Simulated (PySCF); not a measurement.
**Ionisation energy of At⁵⁸⁺ by level of theory**

At⁵⁸⁺ [Ar] 3d9 [3d3/2^4 3d5/2^5, M_J = 5/2] → At⁵⁹⁺ [Ar] 3d8 [3d3/2^4 3d5/2^4, M_J = 4], as a difference of total energies. Computed with PySCF 2.14 in an uncontracted even-tempered set (15 s from 18 bohr⁻², ratio 2.8; 13 p from 23 bohr⁻², ratio 2.8; 8 d from 23 bohr⁻², ratio 2.8; 3 f from 82 bohr⁻², ratio 3), with the two-component X2C-1e Hamiltonian. Correlated levels: [Ne] frozen; the 72 highest virtual spinors dropped. "Screened" scales the spin-orbit matrix elements by Boettger's factors to mimic the two-electron term; Breit and QED terms are absent.

```csv
method,ionisation energy (eV)
GHF (spin-free),6176.6
GMP2 (spin-free),6178.1
GHF (screened spin-orbit),6125.5
GMP2 (screened spin-orbit),6126.9
```

Breit and QED terms and the two-electron picture change are absent.

The spin-free rows relax to the high-spin LS determinant and lack the spin-orbit shift.

The labels give the starting determinants; with spin-orbit coupling the two ends relaxed to ⟨J²⟩ = 8.75, ⟨L²⟩ = 6.12, ⟨S²⟩ = 0.87 and ⟨J²⟩ = 20.00, ⟨L²⟩ = 13.35, ⟨S²⟩ = 1.81.

For comparison: 6122 ± 6 eV (theoretical estimate listed by NIST; NIST Atomic Spectra Database, ionization energies).
